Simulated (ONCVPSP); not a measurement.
Plane-wave convergence, ONCV potential for Ca

- Element: calcium (Ca)
- Generator: ONCVPSP 4.0.1
- Type: optimised norm-conserving Vanderbilt (ONCV)
- Functional: PBE
- Relativity: scalar-relativistic
- Frozen core: [Ar]
- Valence charge: 2
- Reference configuration: 4s2
- Partial waves: 4s: rc 3.80 bohr, ncon 5, nbas 9, qcut 1.4 1/bohr, 2 projectors, debl 2.3 Ha; p scattering state at 0.32 Ha: rc 3.80 bohr, ncon 3, nbas 7, qcut 2 1/bohr, 2 projectors, debl 1.1 Ha; d scattering state at 0.18 Ha: rc 3.30 bohr, ncon 4, nbas 7, qcut 2.5 1/bohr, 1 projector
- Local potential: polynomial inside 2.60 bohr (lpopt 2, dvloc0 2 Ha)
- Core correction: Teter function, fcfact 5.25, rcfact 1.35

In the p channel the program set the typed energies aside and used 0.050, 1.150 Ha. In the d channel the program set the typed energies aside and used -0.072 Ha.

Q: For each optimised wave give the share of its norm inside rc, the residual kinetic energy above qcut (Ha) and the cutoffs (Ha) for errors of 10, 1, 0.1 and 0.01 mHa per electron.

A:

```csv
wave,norm inside rc,residual KE,10 mHa,1 mHa,0.1 mHa,0.01 mHa
4s,0.496,5.3e-03,0.6,3.7,13.3,15.8
s projector 2,0.178,7.5e-01,5.4,15.9,19.2,21.5
p projector 1,0.104,3.9e-05,0.3,0.7,1.6,4.4
p projector 2,0.266,3.1e-02,2.8,9.5,15.9,27.0
d projector 1,0.784,1.0e-01,12.5,15.9,21.0,30.8
```

The occupied waves need 3.7 Ha and 13 Ha for 1 and 0.1 mHa. The cutoffs count occupied waves only; projector 1 of the d channel, the hardest unoccupied one, needs 16 Ha at the loose tolerance. Note: no bound ghost flagged; GHOST(+) flagged for s at 69.1 eV.

The ONCVPSP run behind this took 3.8 s (wall time) on one thread (processor not recorded).
